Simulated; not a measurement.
Consider the substitution at a C–C bond: `CC(=O)CC=O` + `CB(O)F` → `CB(F)OC(C)=O` + `CC=O`.

Gas-phase electronic energies from the program, PBE0-D4/def2-TZVP geometries. CBS: MP2 limit from def2 TZ/QZ plus the TZ coupled-cluster correction, frozen cores. This one scheme is used for every species. One conformer a species, not always the lowest.

```csv
level,ΔE (kJ/mol)
HF/def2-TZVPP,-29.2
MP2/def2-TZVPP,-14.0
SCS-MP2/def2-TZVPP,-15.4
CCSD/CBS(def2),-14.8
```

What does CCSD(T)/CBS give? (An estimate is asked.)

The program gave: -14.4 kJ/mol. The listed levels differ from it by -14.8, 0.4, -1.0, -0.4 kJ/mol.

Largest T1 diagnostic among the species: 0.015.

In def2-TZVPP, CCSD(T) changes the Hartree–Fock value by +12.9 kJ/mol (the triples alone add +0.4 kJ/mol) and MP2 changes it by +15.1 kJ/mol.

CCSD(T)/CBS has its own doubt, a few kJ/mol and more with outer-core shells, so smaller differences from it don't rank the levels.

Wall-clock times of runs on species here: PBE0-D4/def2-TZVP vibrational analysis (3 runs), 21 s to 2.2 min each. They ran on 2 to 4 threads of Arm Neoverse V1 or Intel Xeon 6975P-C (where recorded). Some shared hosts; development build.
